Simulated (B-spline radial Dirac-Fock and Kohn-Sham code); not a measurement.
## Binding energies of Hs¹⁴⁺

System: Hs¹⁴⁺ in the configuration [Rn] 5f8 (tabulated as the ground configuration, which this calculation does not bear out); nuclear rms radius 5.9666 fm (A = 269).

Method: Dirac-Fock (average of configuration) total-energy differences with a finite nucleus, the Breit interaction including its frequency dependence, and self-energy and vacuum-polarisation corrections. Computed with a radial finite-basis atomic code. Correlation energy is missing from these numbers. Energies are counted from the vacuum level.

All terms are in eV, carry their sign (relaxation lowers the binding energy) and add up to the binding energy; ⟨r⟩ is the mean radius of the orbital in the initial state.

```tsv
subshell	−ε (Koopmans)	relaxation	Breit	QED	binding energy	⟨r⟩ (bohr)
K	174766.6	-117.89	-858.24	-460.69	173329.8	0.011
L1	35338.3	-67.30	-117.41	-85.48	35068.1	0.043
L2	34295.2	-74.89	-195.60	-15.19	34009.5	0.034
L3	25458.1	-64.13	-88.02	-12.59	25293.3	0.047
M1	9683.1	-36.56	-25.04	-19.54	9602.0	0.114
M2	9194.7	-38.74	-41.68	-4.01	9110.3	0.106
M3	7059.8	-32.98	-17.60	-3.67	7005.5	0.128
M4	6312.6	-37.38	-17.00	1.17	6259.4	0.110
M5	5933.5	-35.68	-11.35	0.32	5886.8	0.116
N1	2962.9	-15.95	-6.42	-5.47	2935.1	0.244
N2	2728.7	-16.37	-10.76	-0.97	2700.6	0.240
N3	2122.6	-13.47	-3.85	-0.94	2104.3	0.281
N4	1759.2	-14.13	-3.31	0.38	1742.2	0.273
N5	1657.0	-13.37	-1.85	0.16	1642.0	0.284
N6	1180.1	-14.93	-0.58	0.42	1165.0	0.265
N7	1150.9	-14.52	0.09	0.32	1136.7	0.270
O1	963.2	-5.32	-1.70	-1.55	954.6	0.487
O2	858.3	-5.17	-2.80	-0.22	850.1	0.497
O3	687.8	-3.86	-0.85	-0.22	682.8	0.573
O4	530.3	-3.51	-0.60	0.13	526.3	0.608
O5	504.3	-3.20	-0.25	0.07	501.0	0.631
O6,7	318.9	-2.41	0.16	0.10	316.7	0.724
P1	365.7	-0.86	-0.47	-0.44	364.0	0.950
P2	322.0	-0.83	-0.74	-0.06	320.4	0.993
P3	274.9	-0.51	-0.21	-0.05	274.1	1.136
```

For the deepest level, K (1s), the Breit terms make up -0.495 % of the binding energy, QED -0.266 % and orbital relaxation -0.068 %.

Spin-orbit splittings: 2p 8716.2 eV, 3p 2104.7 eV, 3d 372.5 eV, 4p 596.2 eV, 4d 100.2 eV, 4f 28.26 eV, 5p 167.2 eV, 5d 25.36 eV.

Going to the tabulated ground configuration of the next ion removes an electron from O6,7 (5f), computed at 316.7 eV. NIST lists 314 ± 3 eV as the ionisation energy of this species (theoretical), -2.71 eV from the computed value, within the stated uncertainty.
